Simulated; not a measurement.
Cost and result for the atomization energy of CHFOSe (`OC(F)=[Se]`) (5 atoms, 4 bonds).

```xyz
5

O    -0.500    0.013    0.923
C     0.240    0.224   -0.138
F     0.932    1.315    0.054
Se    0.333   -0.756   -1.606
H    -1.005   -0.797    0.765
```

The species carries charge 0 and has multiplicity 1. Correlated methods include outer-core shells of Se, which these sets cover unevenly. Scalar relativity is left out up to krypton. All single points use the PBE0-D4/def2-TZVP geometry. It is one conformer, not always the lowest. Program: an electronic-structure code. All runs use 2 threads of an Arm Neoverse V1 on a shared host. Times are those of one run each, without the atoms' runs, and a repeat can differ threefold. Electronic energies, without spin–orbit coupling; frozen cores. CCSD(T)/CBS adds CCSD(T) − MP2 in def2-TZVPP to the MP2 limit, and its time is that of the two runs behind it. T1 = 0.016. With those shells the extrapolation isn't a true limit. HSE06 is the plane-wave form, built on full-range PBE exchange.

CCSD(T)/CBS is a level of theory with its own doubt, some kJ/mol a heavy atom from the limit and from the frozen cores, so smaller differences don't rank the functionals.

```
                             level  functions  wall time
            LDA (SPW92)/def2-TZVPP        155      1.1 s
              revPBE-D4/def2-TZVPP        155      1.9 s
                BLYP-D4/def2-TZVPP        155      1.9 s
   PBE-D4/def2-TZVPP (with forces)        155      2.2 s
               HSE06-D4/def2-TZVPP        155      2.8 s
                  CCSD(T)/def2-SVP         79      3.9 s
             r2SCANh-D4/def2-TZVPP        155      4.4 s
r2SCAN-D4/def2-TZVPP (with forces)        155      4.6 s
               PBE-QIDH/def2-TZVPP        155      4.7 s
                 B97M-V/def2-TZVPP        155        7 s
                    MP2/def2-QZVPP        290       14 s
                CCSD(T)/def2-TZVPP        155       58 s
                 CCSD(T)/CBS(def2)          –       72 s
```

Question: What atomization energy does each give, and how far from CCSD(T)/CBS? (Best estimate.)

Answer: Computed: 
```tsv
level	atomization (kcal/mol)	difference from CCSD(T)/CBS	per bond
LDA (SPW92)/def2-TZVPP	545.9	107.2	26.8
revPBE-D4/def2-TZVPP	446.2	7.5	1.9
BLYP-D4/def2-TZVPP	446.2	7.5	1.9
PBE-D4/def2-TZVPP (with forces)	466.0	27.3	6.8
HSE06-D4/def2-TZVPP	441.9	3.2	0.8
CCSD(T)/def2-SVP	405.3	-33.4	-8.3
r2SCANh-D4/def2-TZVPP	436.5	-2.2	-0.6
r2SCAN-D4/def2-TZVPP (with forces)	444.8	6.1	1.5
PBE-QIDH/def2-TZVPP	432.9	-5.8	-1.5
B97M-V/def2-TZVPP	438.2	-0.5	-0.1
MP2/def2-QZVPP	454.0	15.3	3.8
CCSD(T)/def2-TZVPP	421.9	-16.8	-4.2
CCSD(T)/CBS(def2)	438.7	0.0	0.0
```

From BLYP to BHLYP (50 % exact exchange), in def2-TZVPP and without D4, the atomization energy moves by −40.2 kcal/mol: exact exchange takes away binding that semilocal exchange gives to molecules. At CCSD(T), def2-SVP lies −33.4 kcal/mol from the extrapolated value and def2-TZVPP −16.8 kcal/mol: correlation converges slowly with the basis, and small sets miss more of it in the bonded molecule than in its fragments. In def2-TZVPP, CCSD(T) changes the Hartree–Fock value by +157.2 kcal/mol (the triples alone add +14.3 kcal/mol) and MP2 changes it by +179.5 kcal/mol; breaking electron pairs costs correlation energy, which Hartree–Fock lacks.

For some Ge, Se and Sn compounds the MP2-based and the directly extrapolated limit differ by 10 to 25 kJ/mol.
